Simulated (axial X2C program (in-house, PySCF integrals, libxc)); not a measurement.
**Working with the constants of LvF**

A bond curve at the r2SCAN level, with spin–orbit coupling, was computed with an axial X2C code built on PySCF integrals (basis Lv dyall-cv3z [14s16p11d8f1g], F dyall-av3z [7s6p3d2f] (cores contracted in-house)) for the state Ω = 3/2 (⟨Sz⟩ = 0.57, ⟨Lz⟩ = 0.93 at r2SCAN). Its fit gives Re = 2.2586 Å, ωe = 432.1 cm⁻¹, ωexe = 2.04 cm⁻¹ and αe = 1.154e-03 cm⁻¹; the masses are 293.0000 and 18.9984 u. Two-component means X2C with spin–orbit coupling and atomic mean-field Coulomb and Gaunt terms.

(1) Find the reduced mass, Be and the force constant.

(2) Where do the fundamental and the first overtone lie?

(3) The dipole moment p changes by 5.70 D/Å at Re. What harmonic infrared intensity follows?

(4) A Morse curve ties αe to the other constants (Pekeris). How well does that hold?

(5) Estimate De from a Morse curve and compare with the computed well depth of 3.919 eV to Lv + F.

Occupations by symmetry block were frozen at the best pattern of an incomplete PBE0 search. De is counted from the lowest determinant-based energies of the atoms at the same level, without counterpoise correction. Density functionals use the spin component along the axis (collinear). In 2c an atomic determinant is not the ground J level, so De misses part of the atomic spin–orbit lowering. This holds for r2SCAN. The functionals have no current-density term, which raises determinants with orbital currents, atoms included.

## Answers

(1) From the r2SCAN values: μ = 17.8415 u. Be = 16.8576/(μ Re²) = 0.1852 cm⁻¹. k = 5.8918×10⁻⁷ μ ωe² = 1.96 mdyn/Å.

(2) ν(1←0) = ωe − 2ωexe = 428.0 cm⁻¹; ν(2←0) = 2ωe − 6ωexe = 852.0 cm⁻¹.

(3) I = 42.256 × (dp/dR)²/μ = 77 km/mol.

(4) αe(Morse) = 6Be²/ωe × (√(ωexe/Be) − 1) = 1.105e-03 cm⁻¹; the r2SCAN curve gives 1.154e-03 cm⁻¹, a ratio of 0.96.

(5) De(Morse) = ωe²/(4ωexe) = 2.837 eV against 3.919 eV computed, a ratio of 0.72. The extrapolation falls short: long-range attraction (ionic or ion–induced dipole) or a change of character along the curve can cause this.

Run time: the run behind this (2 atoms in its input) took 11 s on one thread of Intel Xeon at 2.3 GHz. The host was shared, so the time is rough.
